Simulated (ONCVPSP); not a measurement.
Cutoff test, B, ONCV

ONCVPSP 4.0.1 input, shortened (lines: element, Z, core and valence counts, functional; n l f; lmax; l rc ep ncon nbas qcut; lloc lpopt rc5 dvloc0; l nproj debl; icmod fcfact rcfact), Wu-Cohen, scalar-relativistic:

```
  B 5.00    1    2  -118130      upf
    1    0    2.00
    2    0    2.00
    2    1    1.00
    2
    0    1.30    0.00    4    7    4.40
    1    3.00    0.00    4    9    5.10
    2    2.75    0.27    3    6    3.10
    4    1    1.05    0.00
    0    2    3.90
    1    1    1.10
    2    2    3.00
    0    0.00    0.00
```

**Question.** For each optimised wave give the share of its norm inside rc, the residual kinetic energy above qcut (Ha) and the cutoffs (Ha) for errors of 10, 1, 0.1 and 0.01 mHa per electron.

**Answer.**

| wave | norm inside rc | residual KE | 10 mHa | 1 mHa | 0.1 mHa | 0.01 mHa |
| --- | --- | --- | --- | --- | --- | --- |
| 2s | 0.232 | 2.6e-03 | 6.6 | 12.6 | 56.7 | 70.7 |
| s projector 2 | 0.100 | 3.4e-02 | 11.8 | 29.1 | 70.1 | 105.5 |
| 2p | 0.769 | 1.8e-08 | 5.0 | 7.1 | 8.8 | 10.3 |
| d projector 1 | 0.172 | 6.3e-05 | 1.5 | 3.0 | 4.5 | 14.4 |
| d projector 2 | 0.232 | 2.2e-01 | 7.4 | 22.2 | 33.4 | 66.0 |

The occupied waves need 13 Ha and 57 Ha for 1 and 0.1 mHa.

Time and hardware: the ONCVPSP run behind this took 2 s of wall time on one thread (processor not recorded).
